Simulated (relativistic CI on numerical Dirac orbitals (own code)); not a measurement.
**What each ingredient does to the levels of Th¹³⁺**

Base calculation: Dirac-Coulomb-Breit CI, separate exchange-only KLI orbitals for each configuration, model QED (radiative potential, 1s self-energy scaled to tabulated hydrogen-like ionisation energies), unscaled Slater integrals.

CI space (outside the closed core [Kr] 4d10 4f14): 5s²5p⁶5d⁹, 5s²5p⁶5d⁸5f, 5s²5p⁵5d¹⁰, 5s²5p⁶5d⁸6s, 5s²5p⁶5d⁸6p, 5s²5p⁶5d⁸5g, 5s5p⁶5d¹⁰, 5s²5p⁶5d⁷6s6p, 5s²5p⁵5d⁹5f, 5s²5p⁶5d⁷5f6s, 5s²5p⁶5d⁸6d, 5s²5p⁶5d⁸7s, 5s²5p⁵5d⁹5g, 5s²5p⁶5d⁸7p, 5s²5p⁵5d⁹6s, 5s²5p⁶5d⁸6f, 5s5p⁶5d⁹5f, 5s²5p⁶5d⁷5g6p, 5s²5p⁶5d⁸8p, 5s²5p⁶5d⁸7f, 5s²5p⁶5d⁸8f, 5s²5p⁵5d⁹6d, 5s²5p⁵5d⁹7s, 5s5p⁶5d⁸6s6p, 5s²5p⁶5d⁷6s², 5s²5p⁶5d⁶5f6s², 5s²5p⁶5d⁶6s²6p, 5s²5p⁶5d⁶5g6s². Double excitations out of closed p, d and f shells are left out; levels of such configurations are missing from the list, as are those of other unlisted configurations, and high levels can miss mixing partners.

Variants: (1) P86 correlation estimate; (2) QED terms removed; (3) one mean potential for all configurations. Shifts of the energy above 5s²5p⁶5d⁹ ²D5/2, in cm⁻¹, for the lowest level and the first level of each name with at least 55 % of one term (blank where a level changes its place among those of its configuration and J or its character, or is not in the variant):

| Level | Base | Δ(1) | Δ(2) | Δ(3) |
| --- | --- | --- | --- | --- |
| 5s²5p⁶5d⁹ ²D5/2 | 0 | 0 | 0 | 0 |
| 5s²5p⁶5d⁹ ²D3/2 | 59264 | -2 | -136 | -88 |
| 5s²5p⁶5d⁸6s ⁴F9/2 | 526035 | +7051 | -1588 | -480 |
| 5s²5p⁶5d⁸6s ⁴F7/2 | 585967 | +7052 | -1711 | -208 |
| 5s²5p⁶5d⁸6s ⁴F5/2 | 586429 | +7052 | -1720 | -227 |
| 5s²5p⁶5d⁸6s ⁴P3/2 | 600260 | +7053 | -1723 | -287 |
| 5s²5p⁶5d⁸6s ²P3/2 | 610068 | +7056 | -1712 | -218 |
| 5s²5p⁶5d⁸6s ²G9/2 | 612539 | +7054 | -1712 | -300 |
| 5s²5p⁶5d⁸6s ²G7/2 | 614405 | +7055 | -1711 | -277 |
| 5s²5p⁶5d⁸6s ²P1/2 | 615783 | +7057 | -1702 | -216 |
| 5s²5p⁶5d⁸6s ²S1/2 | 698326 | +7055 | -1837 | -169 |
| 5s²5p⁶5d⁸5f ⁴F°9/2 | 773420 | +3218 | -33 | -1048 |
| 5s²5p⁶5d⁸6p ²H°9/2 | 776744 | +8192 | -296 | +315 |
| 5s²5p⁶5d⁸5f ⁴I°15/2 | 778390 | +3145 | -33 | -1074 |
| 5s²5p⁶5d⁸5f ⁴H°13/2 | 785495 | +3143 | -32 | -1057 |
| 5s²5p⁶5d⁸6p ⁴G°11/2 | 805873 | +8238 | -219 | +414 |
| 5s²5p⁶5d⁸6p ⁴F°9/2 | 813448 | +8975 | -238 | +652 |
| 5s²5p⁶5d⁸6p ²D°5/2 | 814734 |  | -227 | +600 |
| 5s²5p⁶5d⁸5f ⁴F°3/2 | 816355 |  | -125 | -967 |

At this charge transitions that keep the count of f electrons are usually good to a few per cent. Terms inside the open d or f shell come out 10 to 20 % too wide with unscaled integrals. Levels and lines within the n = 5 or 6 shells can be off by up to 10 % or somewhat more, and those that change n by about 2 %, since core polarisation is missing. Levels that differ in their count of f electrons can be misplaced by several ten thousand cm⁻¹, since the correlation energy of f electrons is missing or only estimated; rates across such gaps can be off by orders of magnitude.

Ionisation energy from one configuration of each of the two ions, the ground ones as tabulated or assumed: base 284.802 eV; P86 correlation estimate 286.608 eV. The NIST ASD value (theoretical) is 285 ± 3 eV.

LS names give the leading component of a level, which can be under half, so a name can repeat, a term be missing and a line seem to break the LS rules.

Cost: 4 timed runs behind this needed 6.1 to 8.9 s of wall time each, on one thread of Arm Neoverse N1. The hosts were shared, so the times are rough.
